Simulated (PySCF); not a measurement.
(E)-1-bromo-2-fluoroprop-1-ene (C₃H₄BrF), SMILES C/C(F)=C\Br. Heavy atoms are numbered as in [CH3:1]/[C:2]([F:3])=[CH:4]\[Br:5]. Hydrogens are named by the atom that carries them.

Geometry: B3LYP-D3(BJ)/def2-SVP.

All values below come from PySCF with PBE/def2-TZVP.

ESP charges are fitted to the potential on shells at 1.4 to 2.0 van der Waals radii. Atomic charges (e), one atom of each kind:

```tsv
atom	Löwdin	meta-Löwdin	IAO	Mulliken	ESP fit
C1 (CH3)	-0.28	-0.37	-0.46	-0.34	-0.55
C2	-0.38	0.29	0.29	0.17	0.50
F3	0.21	-0.25	-0.25	-0.16	-0.21
C4 (CH)	-0.43	-0.23	-0.30	-0.18	-0.50
Br5	0.32	-0.01	0.03	-0.05	0.00
H on C1	0.14	0.14	0.17	0.14	0.17
H on C4	0.14	0.15	0.18	0.15	0.26
```

Computed Mayer and Wiberg (Löwdin basis) orders of the bonds:
```json
[
 {"bond": "C1–C2", "Mayer": "1.02", "Wiberg": "1.30"},
 {"bond": "C2–F3", "Mayer": "1.06", "Wiberg": "1.70"},
 {"bond": "C2–C4", "Mayer": "1.83", "Wiberg": "2.00"},
 {"bond": "C4–Br5", "Mayer": "1.08", "Wiberg": "1.64"}
]
```
